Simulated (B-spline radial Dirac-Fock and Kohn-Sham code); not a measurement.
## Diagram lines of Hs⁷⁵⁺

System: hassium as Hs⁷⁵⁺, 1s2 2s2 2p6 3s2 3p6 3d10 4s2 4p3 (predicted ground configuration).

The computed values come from a radial atomic solver: relaxed Dirac-Fock hole states (ΔSCF) with Breit and QED corrections and a finite nucleus. A line energy is the difference of two single-hole energies; the list is a selection of electric-dipole transitions between resolved j subshells. Correlation energy is missing from these numbers.

```tsv
line	energy (keV)	wavelength (Å)
Kβ1	166.754	0.074352
Kα1	148.142	0.083693
Lβ3	28.402	0.43654
Lβ6	23.282	0.53254
Lα1	19.680	0.63000
Lα2	19.284	0.64295
Lℓ	15.947	0.77745
```
